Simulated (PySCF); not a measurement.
C₅H₆O₂, SMILES C1[C@H](C(=O)C)OC=1.

Geometry: PBE0-D3(BJ)/def2-SVP. The structure was generated by enumeration; whether it is a known compound was not checked. The values are those of a single conformer.

These are PBE/def2-TZVP run with PySCF values and carry that method's errors.

Gas-phase values at a fixed geometry.

```yaml
total_energy: -344.24264 hartree
highest_occupied_level: -5.76 eV
lowest_empty_level: -1.94 eV
orbital_gap: 3.81 eV
dipole_moment: 2.36 D
quadrupole, principal values (traceless, Buckingham form, about the centre of nuclear charge): -7.86, 2.49, 5.37 D·Å
mean_static_polarisability: 63.5 bohr³ (9.42 Å³)
polarisability_principal_values: 50.9, 63.1, 76.7 bohr³
```
